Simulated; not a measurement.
Born–Oppenheimer molecular dynamics of GaH₃O (5 atoms, charge 0, multiplicity 1). It starts at the highest image of a converged band. Of that band: Neighbouring images differ by up to 2.2 eV, so the band resolves the path poorly. A vibrational analysis at the climbing image gives one clearly imaginary mode, 1424i cm⁻¹: a first-order saddle point.

Level of theory: RKS B3LYP-D4/def2-SVP.

* ensemble: NVE (velocity Verlet)
* time step: 0.5 fs
* steps asked: 200
* starting velocities drawn for: 300 K
* seed: 2384

First frame:

```xyz
5
Properties=species:S:1:pos:R:3
Ga 0.315 0.289 -0.507
H 0.588 -0.539 1.214
H 1.549 0.267 0.401
O -1.371 -0.167 -0.853
H -1.753 -0.697 -0.141
```

Problem. How far do the bonds stretch over the last three quarters of this one trajectory? (Pairs bonded in most of those frames.)

Solution. 
```json
{"bond": "Ga1–H2", "mean (Å)": "1.751", "spread (Å)": "0.200", "shortest": "1.47", "longest": "2.11"}
{"bond": "Ga1–H3", "mean (Å)": "1.634", "spread (Å)": "0.125", "shortest": "1.46", "longest": "1.89"}
{"bond": "Ga1–O4", "mean (Å)": "1.839", "spread (Å)": "0.081", "shortest": "1.70", "longest": "2.00"}
{"bond": "O4–H5", "mean (Å)": "0.978", "spread (Å)": "0.038", "shortest": "0.91", "longest": "1.04"}
```

Mean temperature of the second half: 4054 K. The conserved energy stayed within 0.56 meV per atom of its start (net change 0.26 meV per atom), so the integration is sound. The kinetic energy rose, since the run started high on the potential surface and went downhill. A run of 0.1 ps of so small a system gives no equilibrium averages. The orbitals stay closed-shell, which can raise the energy where a bond breaks towards radicals; this wasn't checked here.

Run time: 2.6 min on 1 thread of Intel(R) Xeon(R) 6975P-C (Granite Rapids) (shared host), peak memory 0.13 GiB.
